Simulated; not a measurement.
Name a neutral molecule of B, C and H with size of the dipole moment (PBE/def2-TZVPP) between 1.05 and 1.35 D and zero-point energy (PBE0-D4/def2-TZVP) between 192 and 208 kJ/mol (PBE0-D4/def2-TZVP geometry).

`BB1CC1` (1.32 D, 198.7 kJ/mol); `BBC=C` (1.33 D, 194.9 kJ/mol). Other molecules can fit too; these were computed, each in one conformer that needn't be the lowest.

Wall-clock times of runs on species here: PBE0-D4/def2-TZVP vibrational analysis (2 runs), 1.7 to 1.9 min each. They ran on 2 threads of AMD EPYC 7B13 or Arm Neoverse V1. Shared hosts; development build.
